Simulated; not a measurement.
Reaction (cleavage of the Si–Al bond): `C[CH2][AlH][AlH][SiH3]` + `N=C(O)F` → `N=C(F)O[SiH3]` + `C[CH2][AlH][AlH2]`

Computed with an electronic-structure code on PBE0-D4/def2-TZVP structures; ΔE is electronic, products minus reactants. CBS: MP2 limit from def2 TZ/QZ plus the TZ coupled-cluster correction, frozen cores. DFT in def2-TZVPP. B3LYP here is the variant with VWN-RPA as its local correlation; programs differ in this. Each species was taken in one conformer, which may not be the lowest.

```json
{"level": "r2SCAN-D4", "ΔE (kcal/mol)": "-10.3"}
{"level": "PBE0-D4", "ΔE (kcal/mol)": "-7.7"}
{"level": "B3LYP", "ΔE (kcal/mol)": "-12.1"}
{"level": "SCS-MP2/def2-TZVPP", "ΔE (kcal/mol)": "-15.1"}
{"level": "CCSD/def2-TZVPP", "ΔE (kcal/mol)": "-12.7"}
{"level": "CCSD(T)/def2-TZVPP", "ΔE (kcal/mol)": "-12.1"}
{"level": "MP2/def2-QZVPP", "ΔE (kcal/mol)": "-14.6"}
{"level": "SCS-MP2/def2-QZVPP", "ΔE (kcal/mol)": "-15.6"}
```

(1) What does CCSD(T)/CBS give? (An estimate is asked.)

Largest T1 diagnostic among the species: 0.013.

Results:

(1) Computed: -12.6 kcal/mol. The listed levels differ from it by 2.3, 4.9, 0.5, -2.5, -0.1, 0.5, -2.0, -3.0 kcal/mol.

In def2-TZVPP, CCSD(T) changes the Hartree–Fock value by +5.0 kcal/mol (the triples alone add +0.6 kcal/mol) and MP2 changes it by +3.1 kcal/mol. From PBE to PBE0 (25 % exact exchange), in def2-TZVPP and without D4, ΔE moves by −1.5 kcal/mol.

CCSD(T)/CBS has its own doubt, a few kJ/mol and more with outer-core shells, so smaller differences from it don't rank the levels.

Wall-clock times of runs on species here (6 to 15 atoms): PBE0-D4/def2-TZVPP single point (4 runs), 1.2 to 7.5 s each on 2 to 4 threads; MP2/def2-QZVPP single point (4 runs), 6.5 to 57 s each on 2 to 4 threads; PBE0-D4/def2-TZVP relaxation (4 runs), 15 to 96 s each on 2 to 4 threads; PBE0-D4/def2-TZVP vibrational analysis (3 runs), 36 s to 4.2 min each on 2 threads. They ran on various Arm Neoverse and Intel Xeon processors. The hosts were shared, so the times are rough. The program was a development build.
